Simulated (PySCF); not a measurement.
NMR data simulated for an unnamed compound:

¹H NMR (500 MHz, computed): δ 9.36 (m, 1H), 8.22 (m, 1H), 4.67 (s, 1H), 3.01 (m, 3H).

¹³C{¹H} NMR (computed): δ 194.8 (C), 179.7 (C), 163.6 (CH), 137.3 (CH), 110.3 (CH), 90.8 (C), 29.1 (CH3).

- GFN2-xTB geometry
- NMR shieldings at PBE0/pcSseg-1/GIAO
- program: PySCF
- averaged over atoms made equivalent by symmetry, fast rotation or ring inversion, non-relativistic Hamiltonian, gas phase, single conformer

References, each an isolated molecule treated in the same way: ¹H (31.72 ppm) and ¹³C (186.93 ppm) vs TMS.

Problem. Which of these does the molecule contain: a methoxy group, an OH group, a three-membered ring, a C≡C triple bond?

Solution. 
- A methoxy group: no.
- An OH group: no.
- A three-membered ring: no.
- A C≡C triple bond: yes (δC 110.3, 90.8; δH 4.67 (s)).

The data belong to SMILES C#Cc1pccc(C)p1, C7H6P2; they needn't prove each group on their own.

Carbon signals by region: 3 in the far downfield region (above 160 ppm), 2 in the sp2 and nitrile region (100–160 ppm), 1 at 50–100 ppm, 1 below 50 ppm. Above 160 ppm: 194.8, substituted aromatic carbon, 179.7, substituted aromatic carbon, 163.6, aromatic CH.

Splittings by ³¹P in the carbon and heteronuclear signals aren't shown, as no couplings were computed. Shifts are as computed. Against solution values, carbons near 30 ppm lie about +3 ppm off and those near 130 ppm about +5 ppm. Of 1211 compounds with measured shifts, 218 miss one by over three times the rms of a fit or turn the order of signals round; such compounds aren't used in these exercises. Multiplicities follow the n + 1 count of equivalent neighbours, as no J values were calculated; m marks all less simple cases, F and P coupling included.

The PBE0/pcSseg-1 NMR shielding run behind this (15 atoms in its input) took 48 s of wall time on one thread of Arm Neoverse V1, with a peak memory of 0.86 GiB. The host was shared, so the time is rough.
